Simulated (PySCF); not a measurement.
## Calibrating a computed adiabatic ionisation energy

These are calculated values, ωB97X-D3(BJ)/ma-def2-TZVP in PySCF (grid level 2) at geometries from PBE0-D3(BJ)/def2-SVP. The prefix ma- adds one diffuse s and one diffuse p function on all atoms but H. Zero-point energies come from unscaled PBE0-D3(BJ)/def2-SVP harmonic frequencies.

```csv
molecule,computed / eV,measured / eV
`C[Si](C)(C)C#P` (C4H9PSi),9.49,9.60
"1,1,1-trifluoroacetone, `CC(=O)C(F)(F)F` (C3H3F3O)",10.54,10.67
`[Cl][Ga]([Cl])[Cl]` (Cl3Ga),11.47,?
"trifluoroacetic acid, `O=C(O)C(F)(F)F` (C2HF3O2)",11.50,11.50
"chlorine molecule, `ClCl` (Cl2)",11.53,11.48
"3,3,3-trifluoroprop-1-yne, `C#CC(F)(F)F` (C3HF3)",11.72,11.89
"methylene fluoride, `FCF` (CH2F2)",12.51,12.71
"chlorine fluoride, `FCl` (ClF)",12.66,12.66
```

Q: Fit a straight line to the complete rows and predict the measured value of trichlorogallium, `[Cl][Ga]([Cl])[Cl]` (Cl3Ga).

A: measured = 0.180 + 0.9913·computed (7 points, rms 0.09 eV, correlation 0.996). At 11.47 this gives 11.55 eV; the measured value is 11.52 eV, so the fit is off by 0.03.

Measured values: NIST Chemistry WebBook, evaluated or the median of agreeing entries.

Notes. `C[Si](C)(C)C#P` (C4H9PSi): C1 and C3 are equivalent in the parent, but the relaxed radical cation is symmetry-broken (C3v to Cs), as a Jahn-Teller-type distortion or an artefact of the method; its spin populations, distances and adiabatic value belong to that structure; trichlorogallium: Cl1 and Cl3 are equivalent in the parent, but the relaxed radical cation is symmetry-broken (D3h to C2v), as a Jahn-Teller-type distortion or an artefact of the method; its spin populations, distances and adiabatic value belong to that structure.

(trichlorogallium) Run with `OMP_NUM_THREADS=1 python redox_run.py task.json out` on 1 thread of Intel Xeon Platinum 8259CL @ 2.50GHz, a shared host. Structures, frequencies and single points: 6.4 min of wall time.
